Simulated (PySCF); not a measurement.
`[SiH2]1[Si@@H](C#C)[Si@@H](F)[SiH2]1`, C2H7FSi4

Molfile (atoms numbered from 1):
```
C2H7FSi4
     RDKit          3D

 14 14  0  0  0  0  0  0  0  0999 V2000
    3.4896    0.0691    0.5884 C   0  0  0  0  0  0  0  0  0  0  0  0
    2.3113    0.0278    0.8310 C   0  0  0  0  0  0  0  0  0  0  0  0
    0.4837   -0.0067    1.1095 Si  0  0  2  0  0  4  0  0  0  0  0  0
   -0.6885   -1.6964   -0.0743 Si  0  0  0  0  0  4  0  0  0  0  0  0
   -1.9671   -0.0434   -1.1756 Si  0  0  0  0  0  4  0  0  0  0  0  0
   -0.7458    1.6350   -0.0675 Si  0  0  2  0  0  4  0  0  0  0  0  0
    0.2214    2.4050   -1.1303 F   0  0  0  0  0  0  0  0  0  0  0  0
    4.5232    0.0998    0.3924 H   0  0  0  0  0  0  0  0  0  0  0  0
    0.3850    0.0083    2.5824 H   0  0  0  0  0  0  0  0  0  0  0  0
    0.1298   -2.5726   -0.9225 H   0  0  0  0  0  0  0  0  0  0  0  0
   -1.4361   -2.6456    0.7655 H   0  0  0  0  0  0  0  0  0  0  0  0
   -1.9597   -0.0382   -2.6439 H   0  0  0  0  0  0  0  0  0  0  0  0
   -3.4018   -0.0513   -0.8457 H   0  0  0  0  0  0  0  0  0  0  0  0
   -1.3456    2.8087    0.5685 H   0  0  0  0  0  0  0  0  0  0  0  0
  1  2  3  0
  2  3  1  0
  3  4  1  0
  4  5  1  0
  5  6  1  0
  6  7  1  0
  6  3  1  0
  1  8  1  0
  3  9  1  1
  4 10  1  0
  4 11  1  0
  5 12  1  0
  5 13  1  0
  6 14  1  1
M  END
```

Theory: TDDFT wB97X-D/aug-cc-pVDZ circular dichroism and optical rotation, one conformer, gas phase (PySCF 2.14.0). Geometry: GFN2-xTB.

Q: Assign R or S to each stereocentre.

A: Si3 R, Si6 S.

Q: List the lowest 8 singlet excitations with oscillator and rotatory strengths.

A: Rotatory strengths R in 10⁻⁴⁰ esu² cm², velocity form and length form (origin at the centre of mass); f in length form.
| state | E (eV) | λ (nm) | f | R (velocity) | R (length) | main |
| --- | --- | --- | --- | --- | --- | --- |
| 1 | 4.07 | 304 | 0.003 | -5.2 | -5.1 | HOMO→LUMO 0.93 |
| 2 | 4.91 | 252 | 0.002 | +14.4 | +13.9 | HOMO−1→LUMO 0.84 |
| 3 | 5.01 | 247 | 0.003 | -9.0 | -8.8 | HOMO−2→LUMO 0.88 |
| 4 | 5.76 | 215 | 0.023 | +37.4 | +37.3 | HOMO−1→LUMO+1 0.43, HOMO→LUMO+1 0.12 |
| 5 | 5.81 | 213 | 0.158 | -9.7 | -9.8 | HOMO→LUMO+1 0.48, HOMO−3→LUMO 0.10 |
| 6 | 5.97 | 208 | 0.028 | +14.8 | +15.0 | HOMO→LUMO+6 0.17, HOMO→LUMO+2 0.17 |
| 7 | 6.29 | 197 | 0.160 | -39.5 | -39.2 | HOMO−3→LUMO 0.46, HOMO→LUMO+1 0.16 |
| 8 | 6.32 | 196 | 0.093 | -20.3 | -20.1 | HOMO→LUMO+2 0.50, HOMO−4→LUMO 0.21 |

Among the states computed, the strongest CD band (largest |R|) is state 7. The largest dissymmetry factor in size, g = 4R/(D+G), with D and G the electric and magnetic dipole strengths, is +0.055 for state 2 (velocity form, f = 0.002), among bands with |R| over 0.5. The mirror image has the same energies and oscillator strengths and all R with the opposite sign.

Time and hardware: the PySCF run behind this (14 atoms in its input) needed 3.3 min on one thread of Arm Neoverse N1, with a peak memory of 1.1 GiB. The host was shared with other jobs.
